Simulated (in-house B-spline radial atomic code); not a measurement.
Inner-shell binding energies (edges) and X-ray emission energies of free atoms and ions, as differences of relaxed hole-state energies with first-order Breit, QED and recoil terms, without correlation or multiplet splittings, in NIST's listed ground configurations. For neutral atoms such line energies lie within some 1 to 5 eV of tabulated X-ray lines (up to 20 eV for the heaviest). Removing outer electrons raises all edges nearly alike, so lines move far less than edges. K = 1s, M5 = 3d5/2, N7 = 4f7/2. A dash marks a subshell that is part filled or wasn't run, or a line left out. Computed with a B-spline radial code for spherical atoms: Dirac-Hartree-Fock, average of the configuration, finite nuclei.

```tsv
ion	configuration	K edge (eV)	M5 edge (eV)	M5-N7 (eV)
Rn	[Xe] 4f14 5d10 6s2 6p6	98397.9	2893.03	2663.46
Rn+	[Xe] 4f14 5d10 6s2 6p5	?	?	?
Rn2+	[Xe] 4f14 5d10 6s2 6p4	98419.7	2914.56	2663.55
Rn3+	[Xe] 4f14 5d10 6s2 6p3	98432	2926.71	2663.62
Rn4+	[Xe] 4f14 5d10 6s2 6p2	?	?	?
Rn5+	[Xe] 4f14 5d10 6s2 6p1	98459.2	2953.33	2663.84
Rn6+	[Xe] 4f14 5d10 6s2	98473.9	2967.7	2663.98
Rn7+	[Xe] 4f14 5d10 6s1	-	2984.32	2664.15
```

(1) Fill in the row of Rn+.

(2) Fill in the row of Rn4+.

## Answers

(1) K edge (eV): 98408.3; M5 edge (eV): 2903.29; M5-N7 (eV): 2663.49.

(2) K edge (eV): 98445.2; M5 edge (eV): 2939.65; M5-N7 (eV): 2663.72.

Time and hardware: 31 timed runs behind this took 1.1 to 2.9 s of wall time each (median 1.7 s), on one thread (processor not recorded).
